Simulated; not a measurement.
Mo XXXIX, 4 electrons, occupied as [He] 3d2 (not the ground configuration).

Calculated with a radial shooting solver on a logarithmic mesh with Libxc functionals: scalar-relativistic Kohn-Sham, PBE, spin-polarised, spherical densities, point nucleus; open shells are filled with parallel spins first (spin-orbit coupling, left out, can overturn this in heavy ions).

Energy parts (eV):
| part | energy |
|---|---|
| total | -53222.358 |
| kinetic | 55674.987 |
| electron-nucleus | -110197.644 |
| Hartree | 2137.888 |
| exchange-correlation | -837.589 |

Orbitals (lengths in bohr, moments of r in powers of bohr; r(max) is where P^2 peaks):
orbital,occ.,eigenvalue (eV),<r^4>,<r^2>,r(max)
1s up,1,-23342.71,6.929e-06,0.001643,0.02281
1s down,1,-23341.30,6.924e-06,0.001642,0.02281
2s up,0,-5587.305,0.0009439,0.02389,0.1237
2p up,0,-5414.504,0.0006079,0.01792,0.09657
3d up,2,-2315.748,0.01011,0.07908,0.2248

The highest occupied level is 3d up at -2315.7 eV. The configuration is held as typed, so some empty levels lie below it. Summed over all electrons, <r^2> = 0.1614 bohr^2, which gives a Langevin (diamagnetic) susceptibility term of -0.128 x 10^-6 cm^3/mol.

The run behind this needed 0.07 s on one thread (processor not recorded).
